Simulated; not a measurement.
`N=COCN` + `[SiH3][SiH2]S` → `NC[SiH]([SiH3])S` + `N=CO`  (formal exchange of groups at a C–O bond)

Gas-phase electronic energies from the program, PBE0-D4/def2-TZVP geometries. CCSD(T)/CBS adds triple-zeta CCSD(T) − MP2 to the extrapolated MP2 energy (def2 sets, frozen cores). This one scheme is used for every species. DFT in def2-TZVPP. B3LYP here is the variant with VWN-RPA as its local correlation; programs differ in this. One conformer a species, not always the lowest.

| level | ΔE (kcal/mol) | difference from CCSD(T)/CBS |
| --- | --- | --- |
| PBE-D4 | -16.9 | 0.4 |
| r2SCAN-D4 | -16.3 | 1.0 |
| PBE0-D4 | -17.3 | 0.0 |
| B3LYP-D4 | -16.2 | 1.1 |
| ωB97X-V | -15.6 | 1.7 |
| ωB97M-V | -17.0 | 0.3 |
| B2PLYP | -15.5 | 1.8 |
| r2SCAN | -16.0 | 1.3 |
| PBE0 | -16.2 | 1.1 |
| B3LYP | -14.5 | 2.8 |
| HF/def2-TZVPP | -13.1 | 4.2 |
| MP2/def2-TZVPP | -18.0 | -0.7 |
| CCSD(T)/def2-TZVPP | -16.4 | 0.9 |
| HF/def2-QZVPP | -13.1 | 4.2 |
| MP2/def2-QZVPP | -18.5 | -1.2 |
| SCS-MP2/def2-QZVPP | -17.0 | 0.3 |
| CCSD(T)/CBS | -17.3 | 0 |

Largest T1 diagnostic among the species: 0.014.

The D4 term adds −1.8 kcal/mol with B3LYP and −1.0 kcal/mol with PBE0; it sums over pairs of atoms, weighted by their polarisabilities, and B3LYP, whose exchange is more repulsive, gets the larger term. In def2-TZVPP, CCSD(T) changes the Hartree–Fock value by −3.3 kcal/mol (the triples alone add −0.2 kcal/mol) and MP2 changes it by −4.9 kcal/mol.

CCSD(T)/CBS has its own doubt, a few kJ/mol and more with outer-core shells, so smaller differences from it don't rank the levels.

Wall times of runs on species here (6 to 14 atoms): PBE-D4/def2-TZVPP single point (4 runs), 0.9 to 3.2 s each on 2 to 4 threads, plus one NVIDIA H100 GPU for one of the runs; CCSD(T)/def2-QZVPP single point, 9.2 min on 2 threads. They ran on various AMD EPYC, Arm Neoverse and Intel Xeon processors. The hosts and some GPUs were shared, so the times are rough. The program was a development build.
